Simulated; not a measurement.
A set of 12 reactions (ligand exchange), with CCSD(T)/CBS values in kJ/mol:

| reaction | ΔE |
| --- | --- |
| `[SiH3]CBS` + H–F → `FBC[SiH3]` + H₂S | -48.9 |
| `[SiH3][SiH2][CH2][GaH2]` + `O=CO` → `O=CO[SiH2][SiH3]` + `[CH3][GaH2]` | -65.3 |
| `C[O][InH][CH3]` + `C=C=CO` → `C=C=C[O][InH][CH3]` + CH₃OH | -29.4 |
| `[CH3][Ga]([F])[SH]` + HCl → `[F][Ga]([SH])[Cl]` + CH₄ | -110.8 |
| `F[Si]Cl` + H–F → `F[Si]F` + HCl | -48.5 |
| `[F][Ge][O][SiH3]` + NH₃ → `[NH2][Ge][O][SiH3]` + H–F | 53.7 |
| `CSBO[SiH3]` + `O[SiH3]` → `[SiH3]OBO[SiH3]` + CH₃SH | -63.1 |
| `CB1O[SiH]1[GeH3]` + `[OH][GeH2][F]` → `[F][GeH2][O][GeH3]` + `CB1O[SiH2]1` | -11.7 |
| `C[SiH](C)[AlH2]` + `C/C=C/S` → `C/C=C\[S][AlH2]` + `C[SiH2]C` | -127.5 |
| `N[AsH]S` + CH₃NH₂ → `CN[AsH]N` + H₂S | 46.8 |
| `F[Si](Cl)(Cl)S[SiH2]Cl` + H–F → `F[Si](F)(Cl)S[SiH2]Cl` + HCl | -45.8 |
| `CB(Cl)B[SiH3]` + `OC(F)F` → `FC(F)O[SiH3]` + `BB(C)Cl` | -84.5 |

Computed with an electronic-structure code on PBE0-D4/def2-TZVP structures; ΔE is electronic, products minus reactants. CBS: MP2 limit from def2 TZ/QZ plus the TZ coupled-cluster correction, frozen cores. Small cases extrapolate CCSD(T) itself. Double bonds are as drawn, so ΔE can hold a change between cis and trans. Functionals use def2-TZVPP. B3LYP here is the variant with VWN-RPA as its local correlation; programs differ in this. def2 core potentials past Kr. For As, Ga, Ge, In outer-core shells are correlated without core-valence functions, which leaves a few kJ/mol of doubt a bond. Scalar relativity is left out up to krypton. Each species was taken in one conformer, which may not be the lowest.

Task: Give the mean, mean absolute and largest difference (level minus CCSD(T)/CBS, kJ/mol) for: PBE-D4, r2SCAN-D4, ωB97X-V, r2SCAN, B3LYP, HF/def2-TZVPP, MP2/def2-TZVPP, SCS-MP2/def2-TZVPP, CCSD/def2-TZVPP, HF/def2-QZVPP, MP2/def2-QZVPP, SCS-MP2/def2-QZVPP, HF/CBS(def2), MP2/CBS(def2). (Estimate.)

Result: Computed: 
| level | mean | mean absolute | largest |
| --- | --- | --- | --- |
| PBE-D4 | 9.9 | 10.0 | 25.2 |
| r2SCAN-D4 | 1.2 | 4.8 | -9.1 |
| ωB97X-V | -1.1 | 5.0 | 12.0 |
| r2SCAN | 1.1 | 5.0 | -9.3 |
| B3LYP | 0.3 | 9.3 | 18.0 |
| HF/def2-TZVPP | -11.3 | 19.1 | -32.7 |
| MP2/def2-TZVPP | -2.5 | 4.0 | -12.5 |
| SCS-MP2/def2-TZVPP | -4.8 | 5.5 | -13.9 |
| CCSD/def2-TZVPP | -2.9 | 5.5 | -9.0 |
| HF/def2-QZVPP | -12.2 | 20.2 | -33.7 |
| MP2/def2-QZVPP | -1.9 | 4.4 | -14.6 |
| SCS-MP2/def2-QZVPP | -4.2 | 4.7 | -12.7 |
| HF/CBS(def2) | -12.3 | 20.3 | -33.8 |
| MP2/CBS(def2) | -0.9 | 5.3 | -16.1 |

The largest T1 diagnostic in the set is 0.016, for `O=CO` (customary mark 0.02).

CCSD(T)/CBS is a level of theory with its own doubt, and the functionals carry their triple-zeta basis error, so these figures describe this set and don't rank the functionals.

Wall times of runs on species here (2 to 13 atoms): PBE-D4/def2-TZVPP single point (42 runs), 0.2 to 9 s each on 2 to 4 threads, plus one NVIDIA H100 GPU for 3 of the runs; wB97X-V/def2-TZVPP single point (42 runs), 0.4 to 13 s each on 2 to 4 threads, plus one NVIDIA H100 GPU for 3 of the runs; MP2/def2-QZVPP single point (30 runs), 4.3 to 37 s each on 2 to 4 threads, plus one NVIDIA H100 GPU for 3 of the runs; PBE0-D4/def2-TZVP vibrational analysis (35 runs), 1.2 s to 3.6 min each on 2 to 4 threads, plus one NVIDIA H100 GPU for one of the runs. They ran on various AMD EPYC, Arm Neoverse and Intel Xeon processors (where recorded). Some hosts and some GPUs were shared, and the program was a development build.
